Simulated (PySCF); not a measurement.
# Polarisability and C₆ of Po⁶⁰⁺ (polonium, charge +60)

[Ar] 3d6, high-spin 5D determinant. Calculation: PySCF 2.14, in an even-tempered Gaussian basis (16 s from 17 bohr⁻², ratio 2.5; 10 p from 22 bohr⁻², ratio 2.5; 7 d from 22 bohr⁻², ratio 2.5; 4 f from 83 bohr⁻², ratio 2.7; 3 g from 120 bohr⁻², ratio 2.7); the non-relativistic Hamiltonian (point nucleus). Coupled (time-dependent) response in atomic units; α is the mean over directions.

```json
{"method": "UHF", "mean α (bohr³)": "0.001984", "α xx, yy, zz": "0.001834, 0.001834, 0.002283", "C₆ (like pair)": "9.932e-05", "S(−4)": "6.678e-06"}
{"method": "PBE0", "mean α (bohr³)": "0.001981", "α xx, yy, zz": "0.001835, 0.001835, 0.002273", "C₆ (like pair)": "9.926e-05", "S(−4)": "6.692e-06"}
```

S(−4) is the Cauchy moment in α(ω) = α(0) + S(−4) ω² + …

Spin-orbit coupling is absent.

α(iu) at PBE0:

```csv
u (hartree),α(iu) (bohr³)
0,0.001981
3.00,0.001923
6.00,0.001776
12.0,0.001413
18.0,0.001135
24.0,0.0009576
30.0,0.0008443
45.0,0.0006905
60.0,0.0006065
90.0,0.0004946
150,0.0003406
```

A single London oscillator, α(iu) = α/(1 + u²/ω²), gives C₆ = (3/4) ω α². Matching the computed C₆ needs ω = 4 × 9.926e-05 / (3 × 0.001981²) = 33.7 hartree.

For an ion, C₆ is the dispersion term alone; charge-induced terms of lower order in 1/R come first.

The components differ because the open shell of this determinant is not spherical; for a pure term their mean is the scalar polarisability.

A non-relativistic calculation at this Z misses sizeable relativistic shifts. Spin-orbit coupling is strong in this species (close to jj coupling), so the high-spin LS determinant is a model state, not a physical level.
